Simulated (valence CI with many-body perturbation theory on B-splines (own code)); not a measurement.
## Cf65+: calculated level list

Level of theory: relativistic CI+MBPT: five valence electrons over a frozen Dirac-Fock core [Ar] 3d10, radial functions for each j: 9 s, 9 p, 8 d, 6 f, 3 g, 1 h, with the one-electron correlation potential Σ1 (screened to all orders), the two-electron term Σ2, the three-electron term Σ3, Breit, model QED; selected single and double excitations, second order for the rest (own B-spline code, finite nucleus).

The last digits are not significant, and no measured levels were compared; by estimate large intervals hold to a few tenths of a per cent, small ones and those within an open d or f shell to about a per cent. Among the levels kept, up to 520 cm⁻¹ of a level comes from second order outside the variational space, and about a tenth of that is noise between levels of different J, which matters for small intervals.

Levels 1 to 45 of 59, with energies above the lowest level, (4s^2 4p1/2^2 4p3/2) J=3/2. "Leading %" is the weight of the configuration and term that name the level; weights of strongly mixed levels are sums over their largest components and can fall short. In the jj column 3d3/2^4 stands for four electrons in 3d with j = 3/2.

```
No.  Configuration  Term    J  E (eV)  Leading %                      Leading jj      g   Second component
  1         4s²4p³   ²P°  3/2    0.00         49      4s^2 4p1/2^2 4p3/2 (100 %)  1.334    27 % 4s²4p³ ²D°
  2       4s²4p²4d    ²D  3/2  243.06         42      4s^2 4p1/2^2 4d3/2 (100 %)  0.783   33 % 4s²4p²4d ⁴F
  3       4s²4p²4d    ²D  5/2  341.70         35       4s^2 4p1/2^2 4d5/2 (99 %)  1.194   19 % 4s²4p²4d ⁴D
  4         4s²4p³   ⁴S°  3/2  429.43         55      4s^2 4p1/2 4p3/2^2 (100 %)  1.457    44 % 4s²4p³ ²D°
  5         4s²4p³   ²D°  5/2  437.13         99       4s^2 4p1/2 4p3/2^2 (99 %)  1.189                   
  6         4s²4p³   ²P°  1/2  447.54         99       4s^2 4p1/2 4p3/2^2 (99 %)  0.651                   
  7          4s4p⁴    ⁴P  5/2  597.71         67       4s 4p1/2^2 4p3/2^2 (97 %)  1.461      30 % 4s4p⁴ ²D
  8       4s²4p²4f   ²F°  5/2  606.12         41       4s^2 4p1/2^2 4f5/2 (99 %)  0.846  30 % 4s²4p²4f ⁴G°
  9          4s4p⁴    ²S  1/2  620.71         61       4s 4p1/2^2 4p3/2^2 (94 %)  2.024      24 % 4s4p⁴ ⁴P
 10          4s4p⁴    ²P  3/2  622.58         46       4s 4p1/2^2 4p3/2^2 (89 %)  1.177      32 % 4s4p⁴ ²D
 11       4s²4p²4f   ²F°  7/2  636.56         37       4s^2 4p1/2^2 4f7/2 (99 %)  1.135  17 % 4s²4p²4f ⁴F°
 12       4s²4p²4d    ⁴F  5/2  670.68         46   4s^2 4p1/2 4p3/2 4d3/2 (99 %)  0.959   45 % 4s²4p²4d ²F
 13       4s²4p²4d    ⁴F  3/2  672.09         39   4s^2 4p1/2 4p3/2 4d3/2 (98 %)  0.892   26 % 4s²4p²4d ⁴D
 14       4s²4p²4d    ⁴D  1/2  672.11         80   4s^2 4p1/2 4p3/2 4d3/2 (99 %)  0.190   15 % 4s²4p²4d ²P
 15       4s²4p²4d    ²G  7/2  679.00         55   4s^2 4p1/2 4p3/2 4d3/2 (99 %)  1.014   25 % 4s²4p²4d ²F
 16       4s²4p²4d    ²D  5/2  701.18         38   4s^2 4p1/2 4p3/2 4d3/2 (97 %)  1.145   24 % 4s²4p²4d ²F
 17       4s²4p²4d    ²D  3/2  704.71         35   4s^2 4p1/2 4p3/2 4d3/2 (91 %)  1.189   26 % 4s²4p²4d ²P
 18       4s²4p²4d    ²P  1/2  705.79         39   4s^2 4p1/2 4p3/2 4d3/2 (95 %)  1.681   33 % 4s²4p²4d ⁴P
 19       4s²4p²4d    ⁴D  7/2  757.79         48  4s^2 4p1/2 4p3/2 4d5/2 (100 %)  1.305   36 % 4s²4p²4d ⁴F
 20       4s²4p²4d    ²G  9/2  766.79         64  4s^2 4p1/2 4p3/2 4d5/2 (100 %)  1.179   35 % 4s²4p²4d ⁴F
 21       4s²4p²4d    ²P  3/2  768.37         47   4s^2 4p1/2 4p3/2 4d5/2 (98 %)  1.327   23 % 4s²4p²4d ⁴P
 22       4s²4p²4d    ²F  5/2  771.25         38   4s^2 4p1/2 4p3/2 4d5/2 (99 %)  1.109   26 % 4s²4p²4d ²D
 23       4s²4p²4d    ⁴P  5/2  785.26         40   4s^2 4p1/2 4p3/2 4d5/2 (97 %)  1.290   38 % 4s²4p²4d ²D
 24       4s²4p²4d    ²F  7/2  787.66         66   4s^2 4p1/2 4p3/2 4d5/2 (98 %)  1.133   17 % 4s²4p²4d ⁴F
 25       4s²4p²4d    ²D  3/2  791.52         60   4s^2 4p1/2 4p3/2 4d5/2 (99 %)  0.936   22 % 4s²4p²4d ²P
 26       4s²4p²4d    ²P  1/2  793.50         55   4s^2 4p1/2 4p3/2 4d5/2 (98 %)  1.214   37 % 4s²4p²4d ²S
 27        4s4p³4d   ⁴D°  5/2  837.64         29   4s 4p1/2^2 4p3/2 4d3/2 (98 %)  1.245   17 % 4s4p³4d ⁶D°
 28        4s4p³4d   ⁴D°  3/2  838.52         29   4s 4p1/2^2 4p3/2 4d3/2 (98 %)  1.253   20 % 4s4p³4d ⁶D°
 29        4s4p³4d   ⁴P°  1/2  839.03         47   4s 4p1/2^2 4p3/2 4d3/2 (98 %)  2.311   25 % 4s4p³4d ⁶D°
 30        4s4p³4d   ²F°  7/2  845.82         25   4s 4p1/2^2 4p3/2 4d3/2 (96 %)  1.226   23 % 4s4p³4d ⁴F°
 31        4s4p³4d   ²D°  3/2  859.60         33   4s 4p1/2^2 4p3/2 4d3/2 (92 %)  1.004   13 % 4s4p³4d ⁴D°
 32        4s4p³4d   ²F°  5/2  867.27         35   4s 4p1/2^2 4p3/2 4d3/2 (95 %)  0.924   21 % 4s4p³4d ⁴G°
 33        4s4p³4d   ⁴D°  1/2  868.11         45   4s 4p1/2^2 4p3/2 4d3/2 (95 %)  0.543   29 % 4s4p³4d ²P°
 34         4s²4p³   ²P°  3/2  878.34         50             4s^2 4p3/2^3 (98 %)  1.314    28 % 4s²4p³ ²D°
 35       4s²4p4d²   ⁴G°  5/2  919.80         49       4s^2 4p1/2 4d3/2^2 (95 %)  0.758  35 % 4s²4p4d² ²F°
 36        4s4p³4d   ⁴F°  9/2  923.00         50   4s 4p1/2^2 4p3/2 4d5/2 (98 %)  1.335   26 % 4s4p³4d ⁶D°
 37        4s4p³4d   ⁴D°  5/2  937.28         29   4s 4p1/2^2 4p3/2 4d5/2 (97 %)  1.368   20 % 4s4p³4d ⁴P°
 38        4s4p³4d   ⁴D°  7/2  944.50         31   4s 4p1/2^2 4p3/2 4d5/2 (95 %)  1.257   23 % 4s4p³4d ²F°
 39        4s4p³4d   ²D°  3/2  946.06         35   4s 4p1/2^2 4p3/2 4d5/2 (90 %)  1.105   17 % 4s4p³4d ⁴D°
 40       4s²4p4d²   ²P°  1/2  947.21         46       4s^2 4p1/2 4d3/2^2 (95 %)  0.643  36 % 4s²4p4d² ⁴D°
 41       4s²4p4d²   ²D°  3/2  954.33         37       4s^2 4p1/2 4d3/2^2 (87 %)  0.812  30 % 4s²4p4d² ⁴F°
 42        4s4p³4d   ⁴D°  7/2  954.45         31   4s 4p1/2^2 4p3/2 4d5/2 (93 %)  1.204   27 % 4s4p³4d ²F°
 43        4s4p³4d   ²P°  1/2  962.21         49   4s 4p1/2^2 4p3/2 4d5/2 (97 %)  0.706   30 % 4s4p³4d ⁴D°
 44        4s4p³4d   ²P°  3/2  965.74         30   4s 4p1/2^2 4p3/2 4d5/2 (93 %)  1.331   13 % 4s4p³4d ⁴P°
 45        4s4p³4d   ²D°  5/2  969.34         34   4s 4p1/2^2 4p3/2 4d5/2 (92 %)  1.102   22 % 4s4p³4d ²F°
```

The ionisation energy to 4s²4p² ³P0 of the next ion comes out as 4576.2 eV (NIST: 4570 ± 30 eV (theoretical)). All 59 levels together are meant to be complete up to 1050.17 eV.

Cost: the run behind this took 3.5 min (wall time) on one thread of Arm Neoverse V2. The host was shared with other jobs.
